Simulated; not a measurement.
Results of a calculation; reference values are marked as such.
Task: Isoelectronic series with 26 electrons, all held in the configuration [Ar] 3d6 4s2, which need not be the ground one along the series. Code: a radial shooting solver on a logarithmic mesh with Libxc functionals. Model: Dirac Kohn-Sham, PBEsol, spin-unpolarised, spherical densities, finite nucleus; open shells fill j = l - 1/2 first; Fermi nuclear charge, rms radius of each element as measured or else 0.836 A^(1/3) + 0.57 fm. Total energies (hartree) and orbital eigenvalues (eV):

ion,E (hartree),4s1/2,3d5/2
Fe,-1271.29310,-5.3075,-7.4392
Cu3+,-1649.57325,-40.0924,-65.8144
Ge6+,-2081.83764,-93.6188,-157.0996
Br9+,-2568.36523,-164.1649,-277.7154
Sr12+,-3109.69080,-251.2981,-426.6043
Nb15+,-3706.48887,-354.9223,-603.2993
Ru18+,-4359.54828,-475.0860,-807.5531
Ag21+,-5069.77379,-611.9218,-1039.221
I27+,-6665.88415,-936.4212,-1584.483
Ba30+,-7554.1662,-1124.609,-1897.991
Pr33+,-8504.4290,-1330.511,-2238.725
Sm36+,-9518.1975,-1554.496,-2606.680
Tb39+,-10597.2848,-1796.994,-3001.858
Er42+,-11743.4946,-2058.461,-3424.272
Lu45+,-12959.0561,-2339.435,-3873.937
W48+,-14246.4315,-2640.516,-4350.871
Ir51+,-15608.2118,-2962.355,-4855.099
Hg54+,-17047.3974,-3305.692,-5386.648
Bi57+,-18567.3977,-3671.364,-5945.545
Rn60+,-20171.7361,-4060.262,-6531.824
Ac63+,-21865.4842,-4473.554,-7145.503
U66+,-23652.3164,-4912.241,-7786.632

Estimate the row of Sn24+.

Result: E (hartree) -5838.17422; 4s1/2 -765.6203; 3d5/2 -1298.216.

Run times: 23 timed runs behind this needed 0.06 to 0.09 s of wall time each (median 0.07 s), on one thread (processor not recorded).
